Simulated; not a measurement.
Results of a calculation; reference values are marked as such.
Br III, configuration [Ar] 3d8 4s2 4p3 5p2 (not the ground configuration).

Level of theory: scalar-relativistic Kohn-Sham, r2SCAN, spin-polarised, spherical densities, finite nucleus; open shells are filled with parallel spins first; meta-GGA in the generalised Kohn-Sham scheme; Fermi nuclear charge, rms radius 4.1629 fm (a radial shooting solver on a logarithmic mesh with Libxc functionals).

Energy parts (hartree):
| part | energy |
|---|---|
| total | -2598.31304 |
| kinetic | 2655.04174 |
| electron-nucleus | -6192.63951 |
| Hartree | 1029.12433 |
| exchange-correlation | -89.83960 |

Orbitals (lengths in bohr, moments of r in powers of bohr; r(90%) holds 90 % of the orbital's charge):
orbital	occ.	eigenvalue (hartree)	r(90%)	<1/r>	<r^2>
1s up	1	-493.4326	0.0765	35.65	0.002463
1s down	1	-493.4111	0.0765	35.65	0.002463
2s up	1	-67.07317	0.293	7.912	0.04230
2s down	1	-66.95510	0.292	7.920	0.04220
2p up	3	-59.40769	0.270	7.726	0.03352
2p down	3	-59.30709	0.269	7.733	0.03343
3s up	1	-11.51254	0.800	2.656	0.3343
3s down	1	-11.33415	0.802	2.642	0.3361
3p up	3	-9.05080	0.832	2.509	0.3509
3p down	3	-8.86583	0.834	2.496	0.3529
3d up	5	-5.02103	0.893	2.259	0.3709
3d down	3	-4.81760	0.896	2.250	0.3738
4s up	1	-2.31409	2.05	0.9415	2.280
4s down	1	-2.09307	2.09	0.9313	2.345
4p up	3	-1.68810	2.30	0.8409	2.822
4p down	0	-1.47595	2.34	0.8297	2.893
4d up	0	-0.80190	3.25	0.6228	5.234
5s up	0	-0.66822	4.84	0.3748	13.08
4d down	0	-0.57951	3.04	0.6438	4.752
5p up	2	-0.51851	5.45	0.3314	16.58

The highest occupied level is 5p up at -14.109 eV. The configuration is held as typed, so some empty levels lie below it. The electron density at the nucleus is 4.501e+04 e/bohr^3 (large components only). Summed over all electrons, <r^2> = 52.31 bohr^2, which gives a Langevin (diamagnetic) susceptibility term of -41.4 x 10^-6 cm^3/mol. The density falls to 0.001 e/bohr^3 at r = 5.13 bohr. The spin density at the nucleus is 0.598 e/bohr^3 (1s -1.104, 2s -4.028, 3s 4.616, 4s 1.114). Spin moment in Bohr magnetons: 7.

Run time: the run behind this took 0.24 s of wall time on one thread (processor not recorded).
